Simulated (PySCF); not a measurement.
Ranking problems on computed properties.

All species are isolated and taken at one optimised geometry, non-relativistic unless stated; the electronic structure was computed with PySCF and density fitting.

The conformers computed, where there is a choice (atom-mapped SMILES and torsion angles):
- `[CH3:1][CH2:2][Si@H:3]1[C:4](=[O:5])[CH:6]=[C:7]1[CH:8]=[O:9]`: C1–C2–Si3–C4 85°, C6–C7–C8–O9 129°
- `[CH:1]#[C:2][C:3](=[O:4])[O:5][Si@@H:6]([CH3:7])[CH:8]=[CH2:9]`: C2–C3–O5–Si6 177°, C3–O5–Si6–C7 177°, O5–Si6–C8–C9 -152°
- `[CH3:1][NH:2][CH2:3][Si@@:4]([NH2:5])([C:6]#[N:7])[O:8][CH3:9]`: C1–N2–C3–Si4 -178°, N2–C3–Si4–N5 -42°, C3–Si4–O8–C9 -68°, H–N5–Si4–C3 -130°, H–N5–Si4–C3 15°
- `[CH:1]#[C:2][SiH2:3]/[C:4](=[CH:5]\[S:6][CH3:7])[CH:8]([Cl:9])[Cl:10]`: C2–Si3–C4–C5 -77°, C4–C5–S6–C7 179°, Si3–C4–C8–Cl9 67°
- `[CH3:1][O:2][CH2:3][CH2:4]/[P:5]=[C:6](\[CH3:7])[F:8]`: C1–O2–C3–C4 -71°, O2–C3–C4–P5 -35°, C3–C4–P5–C6 -78°
- `[CH:1]#[C:2][Si@H:3]1[CH:4]=[C:5]([O:6][SiH3:7])[SiH2:8][O:9]1`: C4–C5–O6–Si7 1°
- `[CH:1]#[C:2][SiH2:3][CH2:4][Si@@H:5]([F:6])[CH2:7][SiH3:8]`: C2–Si3–C4–Si5 -71°, Si3–C4–Si5–F6 -67°, C4–Si5–C7–Si8 -175°
- `[CH:1]#[C:2][Si@@H:3]([Cl:4])[S:5]/[CH:6]=[CH:7]\[CH2:8][SiH3:9]`: C2–Si3–S5–C6 53°, Si3–S5–C6–C7 160°, C6–C7–C8–Si9 96°

The conformers of `F[C@@H]1[SiH2]CC=C1[SiH2][SiH3]` and `O=C(O)CO[SiH2]C[SiH3]` aren't listed.

**Question.** Rank by dipole moment, lowest first (PBE0/pcSseg-1 at GFN2-xTB geometries).
A. `CC[Si@H]1C(=O)C=C1C=O`
B. `C#C[SiH2]/C(=C\SC)C(Cl)Cl`
C. `C#CC(=O)O[Si@@H](C)C=C`
D. `CNC[Si@@](N)(C#N)OC`

**Answer.** A (1.15 D), C (2.35 D), D (3.92 D), B (4.10 D).

**Question.** Rank by smallest rotational constant, highest first (GFN2-xTB).
A. `COCC/P=C(\C)F`
B. `CNC[Si@@](N)(C#N)OC`
C. `C#C[Si@H]1C=C(O[SiH3])[SiH2]O1`
D. `C#CC(=O)O[Si@@H](C)C=C`

**Answer.** A (0.901 GHz), B (0.765 GHz), D (0.669 GHz), C (0.476 GHz).

**Question.** Give the two extremes of that set in cm⁻¹.

**Answer.** `C#C[Si@H]1C=C(O[SiH3])[SiH2]O1`: 0.0159 cm⁻¹; `COCC/P=C(\C)F`: 0.0300 cm⁻¹.

**Question.** Rank by HOMO–LUMO gap, lowest first (PBE0/pcSseg-1 at GFN2-xTB geometries).
A. `CC[Si@H]1C(=O)C=C1C=O`
B. `F[C@@H]1[SiH2]CC=C1[SiH2][SiH3]`
C. `C#C[Si@H]1C=C(O[SiH3])[SiH2]O1`
D. `C#CC(=O)O[Si@@H](C)C=C`
E. `C#C[SiH2]/C(=C\SC)C(Cl)Cl`
F. `CNC[Si@](C#N)(N)OC`
G. `O=C(O)CO[SiH2]C[SiH3]`
H. `C#C[SiH2]C[Si@@H](F)C[SiH3]`

**Answer.** A (4.36 eV), E (5.63 eV), F (6.48 eV), D (6.68 eV), C (6.88 eV), B (7.00 eV), G (7.75 eV), H (8.11 eV).

**Question.** By how much do the two ends of that ranking differ?

**Answer.** By 3.75 eV, between `C#C[SiH2]C[Si@@H](F)C[SiH3]` and `CC[Si@H]1C(=O)C=C1C=O`.

**Question.** Rank by HOMO energy, highest first (PBE0/pcSseg-1 at GFN2-xTB geometries).
A. `O=C1C=C([Si@H]1CC)C=O`
B. `C(O[SiH2]C[SiH3])C(=O)O`
C. `C#C[Si@@H](Cl)S/C=C\C[SiH3]`
D. `C#C[SiH2]/C(=C\SC)C(Cl)Cl`

**Answer.** C (-6.50 eV), D (-6.63 eV), A (-6.95 eV), B (-7.99 eV).

Timing: 10 timed runs behind this (inputs of 17 to 20 atoms) took 38 s to 2 min of wall time each (median 72 s), on one thread of various Arm Neoverse and Intel Xeon processors. The hosts were shared with other jobs, which can slow a run.
